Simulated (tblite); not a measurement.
Compound: C5H13GeNSi.
Bonds: C1–Ge2, Ge2–N3, N3–Si4, N3–C5, C5–C6 (double), C6–C7, C7–C8, C5–C8. Hydrogens: H9, H10, H11 on C1; H12, H13 on Ge2; H14, H15, H16 on Si4; H17 on C6; H18, H19 on C7; H20, H21 on C8.

Computed with GFN2-xTB (tblite), gas phase: L-BFGS steps from a force-field or distance-geometry start until the largest atomic force falls under 0.01 eV/Å.

Step 93: E = -650.1926 eV
```
atom  x, y, z in Å  |  force x, y, z in eV/Å
C1      2.4111   -1.5460   -0.0322   -0.046  -0.032  -0.012
Ge2     1.8958    0.1125    0.9166    0.069  -0.039  -0.035
N3      0.3187    0.8348    0.2512    0.013   0.057  -0.076
Si4     0.1814    2.5233   -0.1477   -0.042  -0.023  -0.135
C5     -0.7543   -0.0163    0.1298    0.033   0.026   0.027
C6     -1.0174   -1.2689    0.5253   -0.004   0.047   0.026
C7     -2.4196   -1.2538   -0.0266   -0.002  -0.019   0.004
C8     -2.1044    0.1837   -0.5107    0.012   0.026   0.047
H9      2.7773   -2.2988    0.6629    0.045   0.070  -0.024
H10     3.1942   -1.3397   -0.7658   -0.176  -0.037   0.126
H11     1.5450   -1.9655   -0.5410    0.081   0.062  -0.042
H12     2.9350    1.1871    0.7218   -0.048   0.010   0.049
H13     1.6536   -0.0504    2.3986    0.056  -0.091   0.009
H14     0.4590    2.7428   -1.5766   -0.074  -0.055  -0.003
H15     1.2078    3.2176    0.6221    0.023   0.040   0.097
H16    -1.1655    2.9749    0.2102    0.066  -0.020  -0.017
H17    -0.4687   -2.0223    1.0652   -0.031   0.035   0.016
H18    -2.6231   -1.9739   -0.8176   -0.039  -0.023  -0.048
H19    -3.2180   -1.2991    0.7177    0.054  -0.057  -0.037
H20    -2.7260    0.9532   -0.0573   -0.005   0.040  -0.009
H21    -2.0908    0.3217   -1.5919    0.014  -0.017   0.036
```

Step 94: E = -650.1971 eV
```
atom  x, y, z in Å  |  force x, y, z in eV/Å
C1      2.4265   -1.5344   -0.0402   -0.050  -0.047  -0.026
Ge2     1.8819    0.0966    0.9372    0.074   0.001   0.017
N3      0.3180    0.8342    0.2560    0.072   0.048  -0.068
Si4     0.1836    2.5153   -0.1690    0.019   0.025  -0.096
C5     -0.7548   -0.0152    0.1328    0.042   0.062   0.032
C6     -1.0179   -1.2693    0.5211    0.020   0.038   0.031
C7     -2.4231   -1.2434   -0.0188   -0.012  -0.066   0.003
C8     -2.1044    0.1920   -0.5044    0.003   0.006   0.024
H9      2.8188   -2.2862    0.6423    0.050   0.084  -0.050
H10     3.1935   -1.2971   -0.7828   -0.184  -0.057   0.160
H11     1.5648   -1.9689   -0.5440    0.077   0.057  -0.040
H12     2.9281    1.1722    0.7925   -0.055   0.023   0.051
H13     1.6018   -0.1004    2.4115    0.065  -0.094  -0.040
H14     0.4362    2.7137   -1.6052   -0.064  -0.056  -0.003
H15     1.2213    3.2231    0.5795   -0.010  -0.004   0.056
H16    -1.1553    2.9746    0.2025    0.034  -0.004  -0.012
H17    -0.4687   -2.0316    1.0476   -0.023   0.043   0.027
H18    -2.6391   -1.9667   -0.8024   -0.066  -0.026  -0.077
H19    -3.2083   -1.2804    0.7384    0.003  -0.065  -0.036
H20    -2.7296    0.9605   -0.0540    0.025   0.054  -0.020
H21    -2.0822    0.3285   -1.5867   -0.020  -0.023   0.066
```

Step 95: E = -650.1994 eV
```
atom  x, y, z in Å  |  force x, y, z in eV/Å
C1      2.4225   -1.5308   -0.0421   -0.209  -0.027  -0.018
Ge2     1.8787    0.0891    0.9374    0.008   0.061   0.040
N3      0.3196    0.8382    0.2608    0.104   0.010  -0.039
Si4     0.1832    2.5141   -0.1760    0.048   0.065  -0.034
C5     -0.7531   -0.0102    0.1402    0.038   0.095   0.033
C6     -1.0150   -1.2654    0.5235    0.053   0.034   0.024
C7     -2.4173   -1.2383   -0.0178   -0.004  -0.090  -0.021
C8     -2.1000    0.1977   -0.5009   -0.010  -0.014   0.001
H9      2.8092   -2.2745    0.6430    0.124  -0.075   0.046
H10     3.1852   -1.2950   -0.7778    0.014   0.000   0.003
H11     1.5679   -1.9664   -0.5529    0.006   0.021  -0.045
H12     2.9232    1.1570    0.8031    0.019   0.107   0.040
H13     1.6045   -0.1204    2.4067    0.039  -0.097   0.006
H14     0.4208    2.6982   -1.6139   -0.029  -0.039  -0.035
H15     1.2113    3.2332    0.5786   -0.016  -0.029   0.009
H16    -1.1542    2.9697    0.1954   -0.020   0.017   0.000
H17    -0.4688   -2.0325    1.0437    0.010   0.027   0.052
H18    -2.6314   -1.9624   -0.7989   -0.086  -0.052  -0.124
H19    -3.1958   -1.2795    0.7420   -0.091  -0.053   0.006
H20    -2.7363    0.9609   -0.0568    0.061   0.068  -0.023
H21    -2.0631    0.3343   -1.5833   -0.059  -0.028   0.080
```

**Question.** Estimate the geometry and energy of step 96. (The exact step hangs on the optimiser's Hessian estimate; all steps are aligned on step 95, rigid shifts and turns removed.)

**Answer.** E = -650.2035 eV, largest force 0.234 eV/Å
```
atom  x, y, z in Å  |  force x, y, z in eV/Å
C1      2.4501   -1.5093   -0.0577   -0.031  -0.070   0.044
Ge2     1.8587    0.0670    0.9776    0.033   0.074   0.141
N3      0.3221    0.8363    0.2626    0.144   0.002  -0.022
Si4     0.1911    2.5021   -0.2159    0.138   0.103   0.052
C5     -0.7526   -0.0095    0.1413    0.006   0.076   0.025
C6     -1.0165   -1.2680    0.5137    0.021  -0.009   0.015
C7     -2.4288   -1.2264   -0.0035    0.006  -0.100  -0.022
C8     -2.1031    0.2081   -0.4899   -0.018  -0.035  -0.002
H9      2.8949   -2.2533    0.6038    0.021   0.096  -0.109
H10     3.1855   -1.2184   -0.8110   -0.130  -0.052   0.142
H11     1.6006   -1.9709   -0.5552    0.042   0.027  -0.027
H12     2.9138    1.1455    0.9357   -0.079   0.020   0.051
H13     1.5076   -0.2062    2.4367    0.097  -0.066  -0.203
H14     0.3873    2.6470   -1.6660   -0.026  -0.039   0.002
H15     1.2455    3.2361    0.5026   -0.103  -0.114  -0.074
H16    -1.1317    2.9777    0.1863   -0.011   0.023  -0.017
H17    -0.4721   -2.0519    1.0125    0.019   0.070   0.051
H18    -2.6737   -1.9544   -0.7757   -0.056   0.029  -0.069
H19    -3.1883   -1.2533    0.7782   -0.070  -0.055  -0.044
H20    -2.7357    0.9772   -0.0494    0.082   0.060  -0.018
H21    -2.0636    0.3416   -1.5728   -0.082  -0.040   0.082
```

The energy changes by -0.0041 eV. The first-order estimate −F·Δx gives -0.0105 eV and the mean of the old and new forces, exact on a quadratic surface, -0.0028 eV. The step makes an angle of 85° with the force vector and moves no atom by more than 0.133 Å.

What follows is the cost of the whole relaxation. Hardware: one thread of an Arm Neoverse V1, shared host with 32 logical CPUs at a one-minute load of 4.3. Cost: 1.7 s.
